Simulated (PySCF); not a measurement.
Someone meant to run PBE0/6-31G* run with PySCF on CH3N2S (SMILES [NH]C(N)=S), doublet, at a GFN2-xTB geometry.

PySCF was given this input:
```python
from pyscf import gto, scf, dft

mol = gto.Mole()
mol.atom = '''
    N     0.926540   -0.935804    0.872501
    C    -0.029205   -0.357232    0.268196
    N    -1.297675   -0.776740    0.374054
    S     0.278330    1.035925   -0.744927
    H     1.857206   -0.566127    0.747514
    H    -1.502357   -1.574730    0.949530
    H    -2.034963   -0.302743   -0.113281
'''
mol.basis = '6-31g*'
mol.charge = 0
mol.spin = 1
mol.verbose = 4
mol.build()

mf = dft.UKS(mol)
mf.xc = '0.25*HF + 0.75*PBE + PBE'
mf.kernel()
```

It wrote (shortened):

```
PySCF version 2.14.0

[INPUT] verbose = 4
[INPUT] num. atoms = 7
[INPUT] num. electrons = 39
[INPUT] charge = 0
[INPUT] spin (= nelec alpha-beta = 2S) = 1
[INPUT] symmetry False subgroup None
[INPUT] Mole.unit = angstrom
[INPUT] Symbol           X                Y                Z      unit          X                Y                Z       unit  Magmom
[INPUT]  1 N      0.926540000000  -0.935804000000   0.872501000000 AA    1.750906843455  -1.768413266272   1.648787933409 Bohr   0.0
[INPUT]  2 C     -0.029205000000  -0.357232000000   0.268196000000 AA   -0.055189451468  -0.675070642931   0.506816987704 Bohr   0.0
[INPUT]  3 N     -1.297675000000  -0.776740000000   0.374054000000 AA   -2.452250348695  -1.467825869995   0.706859615798 Bohr   0.0
[INPUT]  4 S      0.278330000000   1.035925000000  -0.744927000000 AA    0.525967472250   1.957614535590  -1.407708012794 Bohr   0.0
[INPUT]  5 H      1.857206000000  -0.566127000000   0.747514000000 AA    3.509610696899  -1.069824981722   1.412596734278 Bohr   0.0
[INPUT]  6 H     -1.502357000000  -1.574730000000   0.949530000000 AA   -2.839043271323  -2.975808420136   1.794351647058 Bohr   0.0
[INPUT]  7 H     -2.034963000000  -0.302743000000  -0.113281000000 AA   -3.845522743623  -0.572101356129  -0.214070065117 Bohr   0.0

nuclear repulsion = 148.11190909384
number of shells = 32
number of NR pGTOs = 144
number of NR cGTOs = 66
basis = 6-31g*
ecp = {}

******** <class 'pyscf.dft.uks.UKS'> ********
method = UKS
initial guess = minao
damping factor = 0
level_shift factor = 0
DIIS = <class 'pyscf.scf.diis.CDIIS'>
diis_start_cycle = 1
diis_space = 8
diis_damp = 0
SCF conv_tol = 1e-09
SCF conv_tol_grad = None
SCF max_cycles = 50
direct_scf = True
direct_scf_tol = 1e-13
number electrons alpha = 20  beta = 19
XC library pyscf.dft.libxc version 7.1.2
    S. Lehtola, C. Steigemann, M. J. T. Oliveira, and M. A. L. Marques,  SoftwareX 7, 1–5 (2018)
XC functionals = 0.25*HF + 0.75*PBE + PBE
    J. P. Perdew, K. Burke, and M. Ernzerhof,  Phys. Rev. Lett. 77, 3865 (1996)
    J. P. Perdew, K. Burke, and M. Ernzerhof,  Phys. Rev. Lett. 78, 1396 (1997)
    J. P. Perdew, K. Burke, and M. Ernzerhof,  Phys. Rev. Lett. 77, 3865 (1996)
    J. P. Perdew, K. Burke, and M. Ernzerhof,  Phys. Rev. Lett. 78, 1396 (1997)
radial grids:
    Treutler-Ahlrichs [JCP 102, 346 (1995); DOI:10.1063/1.469408] (M4) radial grids

becke partition: Becke, JCP 88, 2547 (1988); DOI:10.1063/1.454033
pruning grids: <function nwchem_prune>
grids dens level: 3
symmetrized grids: False
atomic radii adjust function: <function treutler_atomic_radii_adjust>
small_rho_cutoff = 0
Set gradient conv threshold to 3.16228e-05
tot grids = 90232
init E= -593.056440440495

cycle= 1 E= -592.97931255837  delta_E= 0.0771  |g|= 0.854  |ddm|= 2.72
cycle= 2 E= -591.785324293776  delta_E= 1.19  |g|= 1.58  |ddm|= 2.11
cycle= 3 E= -593.25092514274  delta_E= -1.47  |g|= 0.397  |ddm|= 1.91
cycle= 4 E= -593.337349390341  delta_E= -0.0864  |g|= 0.104  |ddm|= 0.436
cycle= 5 E= -593.34359061058  delta_E= -0.00624  |g|= 0.0335  |ddm|= 0.151
cycle= 6 E= -593.344450371529  delta_E= -0.00086  |g|= 0.0106  |ddm|= 0.0498
cycle= 7 E= -593.344594479726  delta_E= -0.000144  |g|= 0.00701  |ddm|= 0.0269
cycle= 8 E= -593.344647798849  delta_E= -5.33e-05  |g|= 0.00343  |ddm|= 0.0112
cycle= 9 E= -593.344691848567  delta_E= -4.4e-05  |g|= 0.00288  |ddm|= 0.0116
cycle= 10 E= -593.344725475837  delta_E= -3.36e-05  |g|= 0.00297  |ddm|= 0.0085
cycle= 11 E= -593.344665941328  delta_E= 5.95e-05  |g|= 0.00272  |ddm|= 0.0153
cycle= 12 E= -593.344532834029  delta_E= 0.000133  |g|= 0.00238  |ddm|= 0.0432
cycle= 13 E= -593.344448643871  delta_E= 8.42e-05  |g|= 0.00171  |ddm|= 0.0467
cycle= 14 E= -593.344428054484  delta_E= 2.06e-05  |g|= 0.00124  |ddm|= 0.0314
cycle= 15 E= -593.344426237292  delta_E= 1.82e-06  |g|= 0.000878  |ddm|= 0.00961
cycle= 16 E= -593.344426381933  delta_E= -1.45e-07  |g|= 0.000118  |ddm|= 0.0053
cycle= 17 E= -593.344426400706  delta_E= -1.88e-08  |g|= 4.74e-05  |ddm|= 0.000843
cycle= 18 E= -593.344426401756  delta_E= -1.05e-09  |g|= 3.49e-05  |ddm|= 0.000159
cycle= 19 E= -593.344426402792  delta_E= -1.04e-09  |g|= 1.52e-05  |ddm|= 6.86e-05
cycle= 20 E= -593.344426402899  delta_E= -1.07e-10  |g|= 3.58e-06  |ddm|= 0.000117
Extra cycle  E= -593.34442640292  delta_E= -2.07e-11  |g|= 2.49e-06  |ddm|= 7.05e-06
converged SCF energy = -593.34442640292  <S^2> = 0.78180414  2S+1 = 2.0315552
```

Problem. Find the mistake and give the fix.

Solution. The text has no comma between exchange and correlation. The run ends without an error, but with the wrong result: -593.34443 Eh against -547.22236 Eh for the correct input (-46.12 Eh). Signs: functional in use 0.25*HF + 0.75*PBE + PBE in place of pbe0; <S^2> 0.78 in place of 0.75. Mend: '0.25*HF + 0.75*PBE, PBE'.
```diff
 mf = dft.UKS(mol)
-mf.xc = '0.25*HF + 0.75*PBE + PBE'
+mf.xc = 'pbe0'
 mf.kernel()
```
